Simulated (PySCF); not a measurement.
Input for PySCF:
```python
from pyscf import gto, scf

mol = gto.M(
    atom='''
Ge    0.000000    0.000000    0.000000
''',
    basis='lanl2dz',
    ecp={'Ge': 'lanl2dz'},
    charge=1,
    spin=1,
    verbose=4,
)

mf = scf.UHF(mol)
mf = mf.density_fit(auxbasis='def2-universal-jkfit')
mf.kernel()
mf.analyze()
```

**Question.** What does this run give for the <S^2>, number of basis functions, HOMO energy, total energy?

**Answer.** 
The <S^2> is 0.750. The number of basis functions is 8 and the HOMO energy is -15.62 eV. The total energy is -3.3202 Eh.

These values belong to the state on which the SCF converged, which isn't shown to be the lowest.
